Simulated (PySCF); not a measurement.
Isomers of C3H10O3Si2, mass 150.017 u with the commonest isotopes. Method used: PBE0/pcSseg-1 in PySCF (dipole) on a GFN2-xTB geometry, gas phase. One conformer each, none proved a minimum here; rigid rotors.

Question: Order these by dipole moment, smallest first.
A. `[O:1]=[C:2]([OH:3])[CH2:4][O:5][SiH2:6][CH2:7][SiH3:8]` with O1–C2–O3–H 0°, O1–C2–C4–O5 0°, C2–C4–O5–Si6 -1°, C4–O5–Si6–C7 180°, O5–Si6–C7–Si8 176°
B. `[CH3:1][SiH2:2][O:3][Si@@H:4]([CH3:5])[C:6](=[O:7])[OH:8]` with C1–Si2–O3–Si4 -47°, Si2–O3–Si4–C5 -131°, O3–Si4–C6–O7 7°, Si4–C6–O8–H -179°
C. `[SiH3:1][O:2][SiH:3]1[O:4][CH2:5][CH2:6][CH2:7][O:8]1` with Si1–O2–Si3–O4 70°, O2–Si3–O4–C5 -142°, Si3–O4–C5–C6 -16°, O4–C5–C6–C7 58°, C5–C6–C7–O8 -59°

Answer: B (1.23 D), C (2.64 D), A (3.44 D).

Question: Order these by rotational constant C, largest first.
A. `[O:1]=[C:2]([OH:3])[CH2:4][O:5][SiH2:6][CH2:7][SiH3:8]` with O1–C2–O3–H 0°, O1–C2–C4–O5 0°, C2–C4–O5–Si6 -1°, C4–O5–Si6–C7 180°, O5–Si6–C7–Si8 176°
B. `[CH3:1][SiH2:2][O:3][Si@@H:4]([CH3:5])[C:6](=[O:7])[OH:8]` with C1–Si2–O3–Si4 -47°, Si2–O3–Si4–C5 -131°, O3–Si4–C6–O7 7°, Si4–C6–O8–H -179°
C. `[SiH3:1][O:2][SiH:3]1[O:4][CH2:5][CH2:6][CH2:7][O:8]1` with Si1–O2–Si3–O4 70°, O2–Si3–O4–C5 -142°, Si3–O4–C5–C6 -16°, O4–C5–C6–C7 58°, C5–C6–C7–O8 -59°

Answer: C (779.2 MHz), B (707.8 MHz), A (488.5 MHz).

Question: Order these by radius of gyration √(Σ m r²/M), smallest first.
A. `[CH3:1][SiH2:2][O:3][Si@@H:4]([CH3:5])[C:6](=[O:7])[OH:8]` with C1–Si2–O3–Si4 -47°, Si2–O3–Si4–C5 -131°, O3–Si4–C6–O7 7°, Si4–C6–O8–H -179°
B. `[O:1]=[C:2]([OH:3])[CH2:4][O:5][SiH2:6][CH2:7][SiH3:8]` with O1–C2–O3–H 0°, O1–C2–C4–O5 0°, C2–C4–O5–Si6 -1°, C4–O5–Si6–C7 180°, O5–Si6–C7–Si8 176°
C. `[SiH3:1][O:2][SiH:3]1[O:4][CH2:5][CH2:6][CH2:7][O:8]1` with Si1–O2–Si3–O4 70°, O2–Si3–O4–C5 -142°, Si3–O4–C5–C6 -16°, O4–C5–C6–C7 58°, C5–C6–C7–O8 -59°

Answer: C (2.156 Å), A (2.233 Å), B (2.638 Å).

| SMILES | point group | Ia (u·Å²) | Ib (u·Å²) | Ic (u·Å²) | κ | μa (D) | μb (D) | μc (D) |
| --- | --- | --- | --- | --- | --- | --- | --- | --- |
| [SiH3]O[SiH]1OCCCO1 | – | 157.81 | 588.22 | 648.58 | -0.93 | 2.22 | 0.20 | 1.42 |
| C[SiH2]O[Si@@H](C)C(=O)O | C1 | 259.11 | 522.60 | 714.01 | -0.58 | 1.19 | 0.18 | 0.25 |
| O=C(O)CO[SiH2]C[SiH3] | near Cs | 98.66 | 954.19 | 1034.61 | -0.98 | 3.35 | 0.76 | 0.03 |

Cost: 3 timed runs behind this (PBE0/pcSseg-1 NMR shielding; inputs of 18 atoms) took 38 to 79 s of wall time each, on one thread of Arm Neoverse N1 or Arm Neoverse V1. The hosts were shared with other jobs, which can slow a run.
